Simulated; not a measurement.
**One reagent, a row of partners**

Four-centre ligand exchange: H₂O meets different compounds of B. Each row is one chosen step, not always the lowest open to these reactants.

Gas-phase electronic energies, without zero-point energy, by CCSD(T) at an estimated basis limit (MP2 extrapolated from triple and quadruple zeta, plus CCSD(T) − MP2 in triple zeta); the program, def2-TZVPP and QZVPP, frozen cores, on PBE0-D4/def2-TZVP structures. Extrapolation: Hartree–Fock as exp(−7.88 √X), correlation as X^−2.97. All energies, in kJ/mol, count from the separated reactants, without counterpoise correction; the start and end structures are the complexes reached by relaxing down from the saddle, and deeper ones may exist. Brackets give SMILES, or, where every atom is bracketed, only which atoms are joined. Steps whose reference was doubtful or whose search ended elsewhere are left out.

| reactants | products | broken | formed | start structure | saddle | end structure | saddle by PBE0-D4/TZ |
| --- | --- | --- | --- | --- | --- | --- | --- |
| BH₃ + H₂O | BH₃O ([BH2][OH]) + H₂ | B–H, H–O | B–O, H–H | -60.5 | 41.9 | -128.2 | 11.2 |
| C₂H₇B ([CH3][BH][CH3]) + H₂O | C₂H₇BO ([CH3][B]([CH3])[OH]) + H₂ | B–H, H–O | B–O, H–H | -28.1 | 63.2 | -124.8 | 41.0 |
| BHCl₂ ([Cl][BH][Cl]) + H₂O | BHCl₂O ([OH][B]([Cl])[Cl]) + H₂ | B–H, H–O | B–O, H–H | -43.6 | 90.6 | -108.0 | 65.5 |
| BHF₂ ([F][BH][F]) + H₂O | BHOF₂ ([OH][B]([F])[F]) + H₂ | B–H, H–O | B–O, H–H | -27.0 | ? | -106.2 | 72.4 |

Question: What is the height of the saddle for BHF₂ ([F][BH][F]) + H₂O? (An estimate is asked for; the value comes from the calculation.)

Answer: The calculation gives: 99.8 kJ/mol relative to the separated reactants, the highest of the series; above its start structure the barrier is 99.8 − (-27.0) ≈ 126.8 kJ/mol.

Question: How do the PBE0-D4 saddles lie against the coupled-cluster estimate?

Answer: All lower, by 22.2 to 30.7 kJ/mol.

This is the kind of ligand exchange by which a precursor binds to a hydroxyl group, or is hydrolysed, in atomic layer deposition of oxides.

The T1 diagnostic stays at or below 0.014.

For scale, one of the runs: CCSD(T)/def2-TZVPP, 250 basis functions, launched by `dft run in.yaml --threads 4 --pin off --events-out ev --progress --plain --max-ram 9574MiB`. Hardware: 4 CPU threads of an Arm Neoverse V1, shared host. Wall time 110 s; peak host memory 5.6 GiB.
